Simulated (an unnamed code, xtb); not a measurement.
Molecule: SiF2 (charge 0, singlet). SMILES: F[Si]F

Atoms: Si1, F2, F3. Bonds: Si1-F2, Si1-F3.

Optimised bond lengths (Å) and angles (degrees) at several levels: GFN-FF with xtb; GFN2-xTB with xtb; SVWN5/def2-TZVP with the unnamed code; PBE/def2-TZVP with the unnamed code; r2SCAN/def2-TZVP with the unnamed code; B3LYP-D3(BJ)/def2-TZVP with the unnamed code; wB97X-V/def2-TZVP with the unnamed code.

```tsv
coordinate	GFN-FF	GFN2-xTB	SVWN5/def2-TZVP	PBE/def2-TZVP	r2SCAN/def2-TZVP	B3LYP-D3(BJ)/def2-TZVP	wB97X-V/def2-TZVP
Si1-F2	1.580	1.617	(withheld)	1.624	1.603	1.609	1.605
F2-Si1-F3	101.3	92.6	(withheld)	101.1	100.5	100.8	100.4
```

**Question.** What belongs in the gaps?

**Answer.** 
- Si1-F2, SVWN5/def2-TZVP: 1.602
- F2-Si1-F3, SVWN5/def2-TZVP: 100.5
